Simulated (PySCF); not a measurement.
The same groups moved round the core (azulene hydroxy+boryl). All species are isolated molecules in the gas phase. One relaxed conformer stands for each flexible species; it need not be the lowest. Strings in code marks are SMILES. All members: neutral, multiplicity 1. Level: ωB97X-D3(BJ)/def2-TZVP // PBE0-D3(BJ)/def2-SVP (PySCF), beside PBE-D3(BJ)/def2-TZVP // PBE0-D3(BJ)/def2-SVP (PySCF) at the same geometries. 

| species | HOMO–LUMO gap, PBE (eV) | HOMO–LUMO gap, ωB97X-D3(BJ) (eV) |
|---|---|---|
| `Bc1ccc2cccc-2cc1O` (H–B–C–C torsion 0°, C–C–O–H torsion -180°) | 1.26 | 6.35 |
| `Bc1cc(O)ccc2cccc1-2` (H–B–C–C torsion 179°, C–C–O–H torsion 0°) | 1.52 | withheld |
| `Bc1ccc2cc(O)cc-2cc1` (H–B–C–C torsion 0°, C–C–O–H torsion -180°) | 1.86 | 7.02 |
| `Bc1ccc2cc(O)cccc1-2` (H–B–C–C torsion 0°, C–C–O–H torsion 0°) | 1.97 | 7.17 |
| `Bc1ccc2cccc(O)cc1-2` (H–B–C–C torsion 0°, C–C–O–H torsion 180°) | 1.98 | 7.15 |
| `Bc1cccc2cc(O)cc-2c1` (H–B–C–C torsion -180°, C–C–O–H torsion -180°) | 2.29 | 7.37 |

**Question.** Fit y = a + b·x, y being the HOMO–LUMO gap at the first level, to the 5 complete rows by least squares, with x = the PBE value in eV. Give a, b and the rms residual, and predict the withheld value.

**Answer.** Means of the 5 rows: x̄ = 1.872, ȳ = 7.012 eV. Σ(x − x̄)² = 0.57068 and Σ(x − x̄)(y − ȳ) = 0.58508, so b = 1.025 and a = ȳ − b·x̄ = 5.093 eV. The rms residual is 0.046 eV. At x = 1.52 the line gives 6.65 eV. The run for `Bc1cc(O)ccc2cccc1-2` (H–B–C–C torsion 179°, C–C–O–H torsion 0°) gave 6.77 eV, so the line is off by 0.12 eV, more than twice the rms residual.

Codes: PySCF.
